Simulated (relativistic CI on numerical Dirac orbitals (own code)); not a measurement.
Method of calculation: Dirac-Coulomb-Breit CI, KLI orbitals optimised for each configuration, model QED, unscaled Slater integrals (own radial code, finite nucleus).

The strongest absorption lines from the ground level of an ion, among the configurations computed and to levels below about 36300 eV (vacuum wavelength in nm, gf): 0.04192 (1.1), 0.04194 (1.1), 0.04470 (0.58), 0.04515 (0.58), 0.05873 (1.3), 0.05893 (2), 0.05894 (2.7), 0.12553 (0.57).

Question: Which ion is it?
A. Hs⁹⁹⁺
B. Hs¹⁰¹⁺
C. Fm⁹¹⁺
D. Lv¹⁰⁷⁺

Answer: A. Hs⁹⁹⁺ has 9 electrons and the ground level 2s2 2p5 2P°_3/2; the strongest line goes to 2s2 2p4 3d 2D_5/2. The pattern of lines fixes the number of electrons, and along that sequence the line energies rise steadily with the charge (about as its square where n changes within one kind of shell, about linearly where n is kept but much faster in heavy ions where fine structure, which grows about as Z⁴, sets the gap, and irregularly where shells cross), which fixes Z. Configurations outside the model, such as inner-shell arrays, can give stronger lines. At this charge energies of transitions that change n are usually good to better than 1 %, and those within a shell (Δn = 0) to a few per cent.

LS names give the leading component of a level, which can be under half, so a name can repeat, a term be missing and a line seem to break the LS rules.

The run behind this took 0.42 s (wall time) on one thread (processor not recorded).
